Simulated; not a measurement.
Basis-set extrapolation for CH₇FSSi₂, SMILES `C[Si](F)([SiH3])S` (PBE0-D4/def2-TZVP geometry, frozen core). Multiplicity 1, RHF reference.

|  | def2-TZVPP | def2-QZVPP |
| --- | --- | --- |
| HF | -1116.985752 | -1117.021766 |
| MP2 correlation | -0.852172 | -0.922952 |
| CCSD(T) correlation | -0.948577 | not run |

Energies in hartree. Use E(X) = E(∞) + A·exp(−7.88·√X) for Hartree–Fock and E(X) = E(∞) + B·X^(−2.97) for correlation, with X = 3 and 4, and add CCSD(T) minus MP2 of the smaller set to the MP2 limit.

Question: What is the CCSD(T) energy at the basis-set limit?

Answer: HF limit: -1117.021766 + (-0.036014) × 0.13774 = -1117.02673. MP2 limit: -0.922952 + (-0.070780) × 0.74074 = -0.97538. Higher-order term: -0.948577 − (-0.852172) = -0.09640. Total: -1118.09851 hartree, 431.1 kJ/mol below CCSD(T)/def2-TZVPP.

Wall times of runs on this molecule (12 atoms): PBE0-D4/def2-TZVPP single point, 3.8 s; CCSD(T)/def2-TZVPP single point, 3.6 min. They ran on 4 threads of Arm Neoverse V2. The hosts were shared, so the times are rough. The program was a development build.
